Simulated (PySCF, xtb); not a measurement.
B(Me)(Et)(OH) (C3H9BO), SMILES CCB(C)O.

GFN2-xTB (xtb) at its own geometry gives an orbital gap of 5.68 eV and a dipole moment of 1.59 D.

Geometry: B3LYP-D3(BJ)/def2-SVP. Other conformers were not sampled.

Problem. What does ωB97X/def2-TZVP in PySCF give? (Estimate from the structure and the level; the computed values follow.)

Solution. gap 13.09 eV (levels -10.51 and 2.59 eV), dipole 1.39 D.
